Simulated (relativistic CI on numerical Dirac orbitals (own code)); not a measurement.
# One change at a time: Th XXXVI

Base calculation: Dirac-Coulomb-Breit CI, separate exchange-only KLI orbitals for each configuration, QED by a radiative potential, unscaled Slater integrals.

CI space (outside the closed core [Ar] 3d10): 4s²4p⁶4d¹⁰4f⁹, 4s²4p⁶4d⁹4f¹⁰, 4s²4p⁶4d¹⁰4f⁸5s, 4s²4p⁶4d⁸4f¹¹, 4s²4p⁶4d¹⁰4f⁷5s², 4s²4p⁶4d¹⁰4f⁸5p, 4s²4p⁵4d¹⁰4f¹⁰, 4s²4p⁶4d¹⁰4f⁸5d, 4s4p⁶4d¹⁰4f¹⁰, 4p⁶4d¹⁰4f¹¹, 4s4p⁵4d¹⁰4f¹¹. Levels of other configurations are missing.

Variants: (1) P86 correlation estimate; (2) one mean potential for all configurations; (3) only the first configuration. Shifts of the energy above 4s²4p⁶4d¹⁰4f⁹ ⁶H°15/2, in cm⁻¹, for the lowest level and the first level of each name with at least 55 % of one term (blank where a level changes its place among those of its configuration and J or its character, or is not in the variant):

```tsv
Level	Base	Δ(1)	Δ(2)	Δ(3)
4s²4p⁶4d¹⁰4f⁹ ⁶H°15/2	0.0	0.0	0.0	0.0
4s²4p⁶4d¹⁰4f⁹ ⁶H°13/2	67515.2	-0.2	-261.3	-452.4
4s²4p⁶4d¹⁰4f⁹ ⁴M°21/2	117377.6	-1.4	-131.9	-4097.6
4s²4p⁶4d¹⁰4f⁹ ⁴M°19/2	195915.6	-1.2	-365.2	-3665.3
4s²4p⁶4d¹⁰4f⁹ ⁴P°1/2	199076.0	+1.4	-333.7	+3343.0
```

At this charge energies of transitions that change n are usually good to better than 1 %, and those within a shell (Δn = 0) to a few per cent. Terms inside the open d or f shell come out 10 to 20 % too wide with unscaled integrals.

Ionisation energy from the two ground configurations alone: base 1466.45 eV; P86 correlation estimate 1468.67 eV. The NIST ASD value (theoretical) is 1460 eV.

LS names give the leading component of a level, which can be under half, so a name can repeat, a term be missing and a line seem to break the LS rules.

Run times: 4 timed runs behind this took 0.2 to 15 s of wall time each, on one thread (processor not recorded).
